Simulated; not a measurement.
The rutherfordium ion Rf1.25+, 102.75 electrons, occupied as [Rn] 5f14 6d(up 1, down 1) 7s(up 0.5, down 0.25) (fractional occupations, a model configuration). All-electron calculation, scalar-relativistic Kohn-Sham, PBEsol, spin-polarised, spherical densities, finite nucleus; Fermi nuclear charge, rms radius 5.95 fm (estimated from 0.836 A^(1/3) + 0.57 fm). Program: a radial shooting solver on a logarithmic mesh with Libxc functionals.

Unscreened Slater integrals over Kohn-Sham orbitals (hartree). They are taken over the spin-up orbitals.

| integral | value |
|---|---|
| F0(6d,6d) | 0.36898 |
| F2(6d,6d) | 0.19039 |
| F4(6d,6d) | 0.12451 |
| F0(6d,7s) | 0.32408 |
| G2(6d,7s) | 0.13346 |
| F0(6d,5f) | 0.47224 |
| F2(6d,5f) | 0.12850 |
| F4(6d,5f) | 0.062821 |
| G1(6d,5f) | 0.057884 |
| G3(6d,5f) | 0.045214 |
| G5(6d,5f) | 0.034542 |
| F0(7s,7s) | 0.29852 |
| F0(7s,5f) | 0.37930 |
| G3(7s,5f) | 0.018134 |
| F0(5f,5f) | 0.96696 |
| F2(5f,5f) | 0.48117 |
| F4(5f,5f) | 0.31552 |
| F6(5f,5f) | 0.23231 |

Derived for the open shells (J is the average intra-shell exchange parameter used in DFT+U). 6d: Racah B = F2/49 - 5 F4/441 = 0.002474 hartree, C = 35 F4/441 = 0.009882 hartree, C/B = 3.99, F4/F2 = 0.654, J = (F2 + F4)/14 = 0.02249 hartree.

Run time: the run behind this needed 0.51 s on one thread (processor not recorded).
